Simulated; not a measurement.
The numbers below are computed, except where a source is named.
Bk11+, configuration [Hg] 5f3.75 6p2 6d0.25 (fractional occupations, a model configuration).

Code: a radial shooting solver on a logarithmic mesh with Libxc functionals. Model: Dirac Kohn-Sham, PBEsol, spin-unpolarised, spherical densities, point nucleus; open shells fill j = l - 1/2 first.

Energy parts (eV):
part                       energy
total                  -875937.03
kinetic                1111115.01
electron-nucleus      -2281172.79
Hartree                 308118.05
exchange-correlation    -13997.31

Orbitals (lengths in bohr, moments of r in powers of bohr):
orbital,occ.,eigenvalue (eV),<r^4>
1s1/2,2,-132152.5,1.463e-07
2s1/2,2,-25336.97,0.00001932
2p1/2,2,-24468.74,0.00001089
2p3/2,4,-19468.92,0.00002261
3s1/2,2,-6639.601,0.0006865
3p1/2,2,-6246.884,0.0005773
3p3/2,4,-5078.672,0.0009814
3d3/2,4,-4473.848,0.0006122
3d5/2,6,-4244.613,0.0007099
4s1/2,2,-1877.366,0.01355
4p1/2,2,-1698.162,0.01362
4p3/2,4,-1385.032,0.02189
4d3/2,4,-1105.142,0.02221
4d5/2,6,-1048.715,0.02521
4f5/2,6,-680.1629,0.02438
4f7/2,8,-664.7828,0.02589
5s1/2,2,-564.5926,0.2230
5p1/2,2,-491.9547,0.2591
5p3/2,4,-411.5809,0.4111
5d3/2,4,-304.9903,0.6066
5d5/2,6,-292.5895,0.6861
5f5/2,3.75,-172.1423,1.734
5f7/2,0,-169.9092,1.829
6s1/2,2,-213.7264,3.398
6p1/2,2,-187.9648,4.389
6p3/2,0,-167.7363,6.517
6d3/2,0.25,-131.5256,11.36
6d5/2,0,-128.4948,12.44

The highest occupied level is 6d3/2 at -131.53 eV. The configuration is held as typed, so some empty levels lie below it. The density falls to 0.001 e/bohr^3 at r = 2.57 bohr.

Timing: the run behind this took 0.23 s on one thread (processor not recorded).
